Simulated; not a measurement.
Computed with an electronic-structure code on PBE0-D4/def2-TZVP structures; ΔE is electronic, products minus reactants. CCSD(T)/CBS adds triple-zeta CCSD(T) − MP2 to the extrapolated MP2 energy (def2 sets, frozen cores). Functionals use def2-TZVPP. B3LYP here is the variant with VWN-RPA as its local correlation; programs differ in this. One conformer a species, not always the lowest.

Reaction (formal exchange of groups at a B–O bond): `BOC(=C)[SiH3]` + `C[SiH](F)Cl` → `B[Si](C)(F)Cl` + `C=C(O)[SiH3]`

```csv
level,ΔE (kJ/mol),difference from CCSD(T)/CBS
r2SCAN-D4,164.2,-4.2
ωB97X-V,164.7,-3.7
ωB97M-V,170.9,2.5
B2PLYP,172.0,3.6
PBE,155.9,-12.5
B3LYP,167.9,-0.5
CCSD/def2-TZVPP,169.5,1.1
CCSD(T)/def2-TZVPP,170.3,1.9
HF/def2-QZVPP,174.2,5.8
SCS-MP2/def2-QZVPP,174.3,5.9
CCSD(T)/CBS,168.4,0
```

Largest T1 diagnostic among the species: 0.014.

From PBE to PBE0 (25 % exact exchange), in def2-TZVPP and without D4, ΔE moves by +3.5 kJ/mol.

CCSD(T)/CBS has its own doubt, a few kJ/mol and more with outer-core shells, so smaller differences from it don't rank the levels.

Wall-clock times of runs on species here: PBE0-D4/def2-TZVP vibrational analysis (2 runs), 1.7 to 2.1 min each. They ran on 2 threads of Arm Neoverse V2 (where recorded). Some shared hosts; development build.
